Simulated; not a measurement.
Reaction (formal loss of a carbene): `BC(C)CO` → `[CH2]` (triplet) + `BCCO`

Isolated molecules relaxed with PBE0-D4/def2-TZVP; ΔE leaves out vibrations. CCSD(T)/CBS is the MP2 limit (def2-TZVPP, def2-QZVPP) plus CCSD(T) − MP2 in def2-TZVPP, frozen cores. This one scheme is used for every species. Functionals use def2-TZVPP. B3LYP here is the variant with VWN-RPA as its local correlation; programs differ in this. Triplets are unrestricted, without spin–orbit coupling. Each species was taken in one conformer, which may not be the lowest. Close contacts that the SMILES don't draw, and that count in the energies: O···B 1.76 Å in `BC(C)CO`.

CCSD(T)/CBS gives +437.5 kJ/mol.

Task: Another level gave +423.2 kJ/mol. Which?
A. r2SCAN/def2-TZVPP
B. HF/def2-TZVPP
C. B3LYP-D4/def2-TZVPP
D. PBE0-D4/def2-TZVPP

Result: C. B3LYP-D4 423.2, HF/def2-TZVPP 257.4, PBE0-D4 438.8, r2SCAN 414.3 kJ/mol.

Largest T1 diagnostic among the species: 0.011.

From PBE to PBE0 (25 % exact exchange), in def2-TZVPP and without D4, ΔE moves by −10.6 kJ/mol. The D4 term adds +13.9 kJ/mol with B3LYP and +7.4 kJ/mol with PBE0; it sums over pairs of atoms, weighted by their polarisabilities, and B3LYP, whose exchange is more repulsive, gets the larger term. In def2-TZVPP, CCSD(T) changes the Hartree–Fock value by +173.0 kJ/mol (the triples alone add +16.5 kJ/mol) and MP2 changes it by +188.7 kJ/mol.

CCSD(T)/CBS has its own doubt, a few kJ/mol and more with outer-core shells, so smaller differences from it don't rank the levels.

Wall times of runs on species here (3 to 14 atoms): PBE0-D4/def2-TZVPP single point (3 runs), 0.5 to 3.3 s each on 2 to 4 threads; CCSD(T)/def2-QZVPP single point, 5.5 s on 2 threads; MP2/def2-QZVPP single point (2 runs), 15 to 34 s each on 2 to 4 threads; CCSD(T)/def2-TZVPP single point (3 runs), 1 s to 4.2 min each on 2 to 4 threads. They ran on various AMD EPYC, Arm Neoverse and Intel Xeon processors. The hosts were shared, and the program was a development build.
